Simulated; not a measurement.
Calculated with an electronic-structure code (gas phase, PBE0-D4/def2-TZVP geometries, no zero-point term in ΔE). CCSD(T)/CBS adds triple-zeta CCSD(T) − MP2 to the extrapolated MP2 energy (def2 sets, frozen cores). Functionals use def2-TZVPP. B3LYP here is the variant with VWN-RPA as its local correlation; programs differ in this. For Se outer-core shells are correlated without core-valence functions, which leaves a few kJ/mol of doubt a bond. Scalar relativity is left out up to krypton. Each species was taken in one conformer, which may not be the lowest. Close contacts that the SMILES don't draw, and that count in the energies: Se···Al 2.74 Å in `[OH][Al]([F])[CH2][SeH]`.

`FCO[SiH2][SeH]` + `[CH3][Al]([OH])[F]` → `FCO[SiH3]` + `[OH][Al]([F])[CH2][SeH]`  (redistribution)

| level | ΔE (kJ/mol) |
| --- | --- |
| PBE-D4 | 118.1 |
| r2SCAN-D4 | 118.6 |
| ωB97X-V | 117.7 |
| B3LYP | 119.0 |
| HF/def2-TZVPP | 119.3 |
| HF/def2-QZVPP | 119.3 |
| SCS-MP2/def2-QZVPP | 114.8 |
| CCSD/CBS(def2) | 119.4 |

Q: What does CCSD(T)/CBS give? (Estimate.)

A: Computed: +117.8 kJ/mol. The listed levels differ from it by 0.3, 0.8, -0.1, 1.2, 1.5, 1.5, -3.0, 1.6 kJ/mol.

Largest T1 diagnostic among the species: 0.012.

In def2-TZVPP, CCSD(T) changes the Hartree–Fock value by −7.0 kJ/mol (the triples alone add −1.6 kJ/mol) and MP2 changes it by −3.4 kJ/mol.

CCSD(T)/CBS has its own doubt, a few kJ/mol and more with outer-core shells, so smaller differences from it don't rank the levels.

Wall times of runs on species here (8 to 10 atoms): PBE-D4/def2-TZVPP single point (4 runs), 1.6 to 2.9 s each; r2SCAN-D4/def2-TZVPP single point (4 runs), 2.9 to 6 s each; PBE0-D4/def2-TZVP relaxation (4 runs), 15 to 50 s each; PBE0-D4/def2-TZVP vibrational analysis (3 runs), 60 s to 2.6 min each. They ran on 2 to 4 threads of Arm Neoverse V1 or Intel Xeon at 2.6 GHz (where recorded). Some hosts were shared, so the times are rough. The program was a development build.
